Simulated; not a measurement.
Geometry optimisation of C11H11Cl2NRu⁺, that is Ru(C6H6)Cl2(py) with one electron fewer.

```yaml
crystal:
  periodic: [false, false, false]
  atoms:
    - {symbol: Ru, position_ang: [0.687778, 0.938424, 0.332659]}
    - {symbol: C, position_ang: [-0.290956, -0.081553, 1.962177]}
    - {symbol: C, position_ang: [1.114978, -0.354820, 2.064276]}
    - {symbol: C, position_ang: [2.024900, 0.745428, 2.027076]}
    - {symbol: C, position_ang: [1.554682, 2.099718, 1.976282]}
    - {symbol: C, position_ang: [0.146599, 2.337933, 1.897895]}
    - {symbol: C, position_ang: [-0.794140, 1.259636, 1.931890]}
    - {symbol: H, position_ang: [-0.996079, -0.921863, 1.854259]}
    - {symbol: H, position_ang: [1.488803, -1.388811, 2.050352]}
    - {symbol: H, position_ang: [3.103267, 0.547572, 1.936789]}
    - {symbol: H, position_ang: [2.264925, 2.929906, 1.863757]}
    - {symbol: H, position_ang: [-0.214880, 3.359425, 1.708177]}
    - {symbol: H, position_ang: [-1.869983, 1.453649, 1.815754]}
    - {symbol: Cl, position_ang: [2.609807, 0.593171, -1.035559]}
    - {symbol: Cl, position_ang: [-0.031796, 2.610024, -1.206975]}
    - {symbol: N, position_ang: [-0.245073, -0.407195, -0.989183]}
    - {symbol: C, position_ang: [-1.483371, -0.148387, -1.468721]}
    - {symbol: C, position_ang: [-2.167811, -1.065106, -2.274008]}
    - {symbol: C, position_ang: [-1.551722, -2.280841, -2.602237]}
    - {symbol: C, position_ang: [-0.260023, -2.530192, -2.118124]}
    - {symbol: C, position_ang: [0.366413, -1.568413, -1.318346]}
    - {symbol: H, position_ang: [-1.889174, 0.843132, -1.217748]}
    - {symbol: H, position_ang: [-3.171958, -0.812184, -2.643264]}
    - {symbol: H, position_ang: [-2.067537, -3.019778, -3.234160]}
    - {symbol: H, position_ang: [0.274879, -3.459353, -2.361808]}
    - {symbol: H, position_ang: [1.397482, -1.679525, -0.951208]}
basis:
  gaussian: {orbitals: def2-SVP}
total_charge: 1
magnetization: {spin_polarized: true, initial_magnetization: 1}
hamiltonian: {xc: pbe, dispersion: d4}
scf: {lower_state_search: "off"}
output: {orbitals: {seedname: orbitals}}
relax: {f_tol: 0.03, max_steps: 70}
```

```sh
$ dft run in.yaml --threads 2 --pin off --events-out ev --progress --plain --max-ram 32768MiB --backend cuda --devices 0, --max-vram 18GiB
```

Output, abridged:

```
Functional definition: PBE
mean field -40656.86419176 eV, -1494.1122008347 hartree, gradient 9.2e-6 eV, S^2 0.752402; 0 other end points of the search recorded, 0 dependent functions left out
relax step   1: F+E_penalty+E_count = -40657.96253432 eV  Δ(F+E_penalty+E_count) = +0.000e0 eV  max|allowed force component| = 2.786e0 eV/Å  Δτ_max = 0.0000 Å  (31 SCF iters, accepted)
mean field -40657.03500374 eV, -1494.1184780593 hartree, gradient 2.0e-6 eV, S^2 0.752637; 0 other end points of the search recorded, 0 dependent functions left out
relax step   2: F+E_penalty+E_count = -40658.13399573 eV  Δ(F+E_penalty+E_count) = -1.715e-1 eV  max|allowed force component| = 5.518e-1 eV/Å  Δτ_max = 0.1950 Å  (37 SCF iters, accepted)
mean field -40657.04725096 eV, -1494.1189281362 hartree, gradient 2.8e-6 eV, S^2 0.752794; 0 other end points of the search recorded, 0 dependent functions left out
relax step   3: F+E_penalty+E_count = -40658.14265705 eV  Δ(F+E_penalty+E_count) = -8.661e-3 eV  max|allowed force component| = 5.255e-1 eV/Å  Δτ_max = 0.0954 Å  (33 SCF iters, accepted)
mean field -40657.08813803 eV, -1494.1204307085 hartree, gradient 2.5e-6 eV, S^2 0.752847; 0 other end points of the search recorded, 0 dependent functions left out
relax step   4: F+E_penalty+E_count = -40658.18105991 eV  Δ(F+E_penalty+E_count) = -3.840e-2 eV  max|allowed force component| = 1.546e-1 eV/Å  Δτ_max = 0.0626 Å  (32 SCF iters, accepted)
mean field -40657.08931248 eV, -1494.1204738688 hartree, gradient 1.9e-6 eV, S^2 0.752840; 0 other end points of the search recorded, 0 dependent functions left out
relax step   5: F+E_penalty+E_count = -40658.18352065 eV  Δ(F+E_penalty+E_count) = -2.461e-3 eV  max|allowed force component| = 3.845e-2 eV/Å  Δτ_max = 0.0178 Å  (33 SCF iters, accepted)
mean field -40657.08959118 eV, -1494.1204841109 hartree, gradient 2.6e-6 eV, S^2 0.752850; 0 other end points of the search recorded, 0 dependent functions left out
relax step   6: F+E_penalty+E_count = -40658.18385273 eV  Δ(F+E_penalty+E_count) = -3.321e-4 eV  max|allowed force component| = 1.240e-2 eV/Å  Δτ_max = 0.0078 Å  (33 SCF iters, accepted)
Total energy: -40658.18392537 eV, -1494.1607001503 hartree
Atom 0 at     0.709078     0.965012     0.236275 Å, force    -0.011399    -0.010770     0.008015 eV/Å
Atom 1 at    -0.295687    -0.066919     1.985911 Å, force    -0.003271     0.008623    -0.000486 eV/Å
Atom 2 at     1.106153    -0.331624     2.030195 Å, force    -0.000301    -0.003236    -0.004581 eV/Å
Atom 3 at     2.029172     0.765445     2.027955 Å, force    -0.002754     0.001222    -0.001549 eV/Å
Atom 4 at     1.575989     2.117119     2.001937 Å, force     0.002798     0.004812    -0.000189 eV/Å
Atom 5 at     0.176307     2.354046     1.895785 Å, force     0.012401     0.000084    -0.003412 eV/Å
Atom 6 at    -0.768477     1.271285     1.925486 Å, force    -0.003043    -0.007487    -0.000117 eV/Å
Atom 7 at    -1.009343    -0.903613     1.938453 Å, force     0.001275     0.002141     0.001224 eV/Å
Atom 8 at     1.475748    -1.366903     2.017836 Å, force    -0.002967    -0.001195     0.000728 eV/Å
Atom 9 at     3.108688     0.557657     1.981711 Å, force    -0.000006     0.001712     0.000988 eV/Å
Atom 10 at     2.291422     2.950969     1.980482 Å, force    -0.002202    -0.002503     0.000040 eV/Å
Atom 11 at    -0.188879     3.381369     1.749508 Å, force     0.002235     0.002428     0.000940 eV/Å
Atom 12 at    -1.843956     1.475322     1.822242 Å, force    -0.000115    -0.001531     0.000850 eV/Å
Atom 13 at     2.631571     0.542893    -0.965996 Å, force     0.006237     0.002405    -0.000653 eV/Å
Atom 14 at    -0.116372     2.620911    -1.146376 Å, force    -0.004574     0.001268    -0.001404 eV/Å
Atom 15 at    -0.232196    -0.397565    -1.056537 Å, force     0.010378     0.007083    -0.000442 eV/Å
Atom 16 at    -1.486123    -0.156713    -1.513144 Å, force     0.000007     0.003303     0.005070 eV/Å
Atom 17 at    -2.177028    -1.088078    -2.292720 Å, force     0.000402    -0.005263     0.001519 eV/Å
Atom 18 at    -1.561334    -2.304868    -2.615296 Å, force     0.000814     0.001668    -0.006598 eV/Å
Atom 19 at    -0.265086    -2.545242    -2.140196 Å, force    -0.002472    -0.000824    -0.001172 eV/Å
Atom 20 at     0.371637    -1.571841    -1.365847 Å, force     0.000959    -0.001090     0.004473 eV/Å
Atom 21 at    -1.922704     0.818446    -1.259847 Å, force    -0.004359    -0.001647    -0.002846 eV/Å
Atom 22 at    -3.190092    -0.844453    -2.642711 Å, force    -0.000595     0.002160     0.000549 eV/Å
Atom 23 at    -2.082576    -3.053152    -3.230798 Å, force    -0.000100    -0.000718     0.001340 eV/Å
Atom 24 at     0.267279    -3.479733    -2.367016 Å, force     0.003485     0.000455     0.000851 eV/Å
Atom 25 at     1.396820    -1.709773    -0.997290 Å, force    -0.002835    -0.003101    -0.003138 eV/Å
Dipole moment:    -0.630857    -0.766240     0.847506 e Å
Checks for a lower state left out: stability, starts, cluster_reference, orbital_swaps, neighbouring_geometries, increment
```

It took 38 s on 2 threads of AMD EPYC 7R13 on a shared host and a share (18 GiB) of an NVIDIA H100 80GB HBM3.

In the def2 sets Ru takes a core potential; there is no spin–orbit coupling.
